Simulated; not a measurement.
Values are calculated unless marked as measured or tabulated.
Br III, 33 electrons, occupied as [Ar] 3d10 4s2 4p3.

Level of theory: Dirac Kohn-Sham, OLYP, spin-unpolarised, spherical densities, finite nucleus; open shells fill j = l - 1/2 first; Fermi nuclear charge, rms radius 4.1629 fm (a radial shooting solver on a logarithmic mesh with Libxc functionals).

Energy parts (eV):
| part | energy |
|---|---|
| total | -70923.747 |
| kinetic | 72730.145 |
| electron-nucleus | -170530.223 |
| Hartree | 29398.329 |
| exchange-correlation | -2521.999 |

Orbitals (lengths in bohr, moments of r in powers of bohr; r(max) is where P^2 peaks):
orbital  occ.  eigenvalue (eV)   r(max)      <r>  small-component weight
1s1/2       2        -13336.15  0.02792  0.04275                1.61e-02
2s1/2       2        -1758.282   0.1593   0.1892                3.18e-03
2p1/2       2        -1586.119   0.1252   0.1627                3.18e-03
2p3/2       4        -1538.621   0.1285   0.1666                3.10e-03
3s1/2       2        -262.7122   0.4841   0.5507                7.68e-04
3p1/2       2        -202.7741   0.4753   0.5560                7.16e-04
3p3/2       4        -195.9232   0.4840   0.5664                6.96e-04
3d3/2       4         -92.0016   0.4285   0.5844                5.78e-04
3d5/2       6         -90.9056   0.4313   0.5884                5.72e-04
4s1/2       2         -41.6749    1.394    1.590                1.26e-04
4p1/2       2         -28.5207    1.566    1.834                9.56e-05
4p3/2       1         -27.8764    1.592    1.865                9.30e-05

The highest occupied level is 4p3/2 at -27.876 eV. For comparison, the ionisation energy in NIST's Atomic Spectra Database is 34.87 eV (measured). In exact Kohn-Sham theory the highest level is minus the ionisation energy, but local and semilocal functionals leave it too shallow, through self-interaction and a potential that decays too fast; potentials with the right tail come closer.

Beside tabulated values, note that spin-unpolarised runs miss the spin-polarisation part of the exchange energy of open shells.

The calculation behind this took 0.14 s (wall time) on one thread (processor not recorded).
